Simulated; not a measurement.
A geometry optimisation was started from the structure below. AlGaBr2, start arrangement: both ligands on one centre, atom Al1.

```xyz
4

Al     0.0000     0.0000    -0.0050
Ga     0.0000     0.0000     2.4250
Br     2.0871     0.0000    -1.2100
Br    -2.0871     0.0000    -1.2100
```
Charge 0, spin multiplicity 1.

The numbers are results of B3LYP (VWN5)-D3(BJ)/def2-TZVP, restricted, not measurements.

After 5 energy evaluations the energy has fallen by 10.1 kcal/mol and the network of the start is kept, and the end is planar, 3 bonds (1 Al with 3 neighbours, 2 Br with 1 neighbour, 1 Ga with 1 neighbour), SMILES [Ga][Al]([Br])[Br]. The end point (C2v): very flat minimum (lowest mode 16 cm⁻¹; its symmetry is not resolved).

Final geometry:
```xyz
4

Al     0.0000     0.0000    -0.0645
Ga     0.0000     0.0000     2.7168
Br     1.9324     0.0000    -1.3262
Br    -1.9324     0.0000    -1.3262
```

Another start of this set ends 7.79 kcal/mol lower at this level ([Al]1<-[Br][Ga]<-[Br]1; C2v). Bonds are judged by distance (1.2 times the sum of covalent radii, 1.32 for bridging hydrogen, 1.5 where pieces are held stiffly; atoms across a flat four-ring of two O, N, S or halogen bridges, and doubly bridged s-block atoms, are not joined).
